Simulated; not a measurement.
Reactions of `CBBF`.

Isolated molecules relaxed with PBE0-D4/def2-TZVP; ΔE leaves out vibrations. CCSD(T)/CBS is the MP2 limit (def2-TZVPP, def2-QZVPP) plus CCSD(T) − MP2 in def2-TZVPP, frozen cores. This one scheme is used for every species. For As, Se outer-core shells are correlated without core-valence functions, which leaves a few kJ/mol of doubt a bond. Scalar relativity is left out up to krypton. Each species was taken in one conformer, which may not be the lowest. Close contacts that the SMILES don't draw, and that count in the energies: H···B 1.32 Å in `CB[BH][AlH][NH2]`.

| reaction | CCSD(T)/CBS(def2) (eV) |
| --- | --- |
| `CBBF` + `[AsH3]` → `FB[AsH2]` + `BC` | -0.39 |
| `CBBF` + `CNC=[Se]` → `CBNC=[Se]` + `CBF` | -2.26 |
| `CBBF` + `[NH2][AlH2]` → `CB[BH][AlH][NH2]` + H–F | ? |
| `CBBF` + `CCO` → `CCOBF` + `BC` | -1.87 |

Q: Fill in the missing values. (Estimate.)

A: the program gave: `CBBF` + `[NH2][AlH2]` → `CB[BH][AlH][NH2]` + H–F: +0.80 eV.

Largest T1 diagnostic: 0.017, for `CBNC=[Se]`.

Wall times of runs on species here: PBE0-D4/def2-TZVP vibrational analysis (11 runs), 1.2 s to 7.5 min each. They ran on 2 to 4 threads of AMD EPYC 7R13 or Arm Neoverse V2 (where recorded). Some shared hosts; development build.
